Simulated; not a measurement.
Values are calculated unless marked as measured or tabulated.
Species: Pa0.5+. Configuration: [Rn] 5f(up 1, down 1) 6d(up 0.5, down 0.5) 7s(up 0.75, down 0.75) (fractional occupations, a model configuration).

Code: a radial shooting solver on a logarithmic mesh with Libxc functionals. Model: scalar-relativistic Kohn-Sham, PBEsol, spin-polarised, spherical densities, point nucleus.

Energy parts (eV):
part                       energy
total                  -740125.68
kinetic                 867553.67
electron-nucleus      -1871089.72
Hartree                 275817.37
exchange-correlation    -12407.00

Orbitals (lengths in bohr, moments of r in powers of bohr; r(max) is where P^2 peaks; r(90%) holds 90 % of the orbital's charge):
| orbital | occ. | eigenvalue (eV) | <r^4> | r(90%) | r(max) | <r^2> |
|---|---|---|---|---|---|---|
| 1s | 2 | -113021.0 | 2.070e-07 | 0.0256 | 0.008276 | 0.0002695 |
| 2s | 2 | -21045.95 | 0.00002852 | 0.0909 | 0.04909 | 0.004035 |
| 2p | 6 | -17540.90 | 0.00002575 | 0.0885 | 0.04185 | 0.003592 |
| 3s | 2 | -5294.945 | 0.001008 | 0.221 | 0.1389 | 0.02585 |
| 3p | 6 | -4319.772 | 0.001195 | 0.231 | 0.1415 | 0.02764 |
| 3d | 10 | -3461.942 | 0.0009213 | 0.217 | 0.1155 | 0.02299 |
| 4s | 2 | -1340.752 | 0.02053 | 0.466 | 0.3095 | 0.1198 |
| 4p | 6 | -1022.223 | 0.02845 | 0.506 | 0.3305 | 0.1396 |
| 4d | 10 | -697.6513 | 0.03596 | 0.539 | 0.3338 | 0.1527 |
| 4f | 14 | -351.7482 | 0.04256 | 0.562 | 0.2907 | 0.1539 |
| 5s | 2 | -297.4649 | 0.3784 | 0.962 | 0.6458 | 0.5193 |
| 5p | 6 | -199.6835 | 0.6267 | 1.09 | 0.7179 | 0.6618 |
| 5d | 10 | -95.9165 | 1.325 | 1.32 | 0.8153 | 0.9342 |
| 5f | 2 | -5.2106 | 27.23 | 2.65 | 1.112 | 3.244 |
| 6s | 2 | -48.5925 | 9.272 | 2.14 | 1.382 | 2.541 |
| 6p | 6 | -25.2791 | 22.86 | 2.69 | 1.653 | 3.903 |
| 6d | 1 | -5.0149 | 244.2 | 4.87 | 2.440 | 11.63 |
| 7s | 1.5 | -6.6097 | 458.6 | 5.71 | 3.472 | 17.52 |

The highest occupied level is 6d at -5.015 eV. The density falls to 0.001 e/bohr^3 at r = 5.13 bohr. Summed over all electrons, <r^2> = 92.48 bohr^2, which gives a Langevin (diamagnetic) susceptibility term of -73.2 x 10^-6 cm^3/mol.

The run behind this took 0.46 s (wall time) on one thread (processor not recorded).
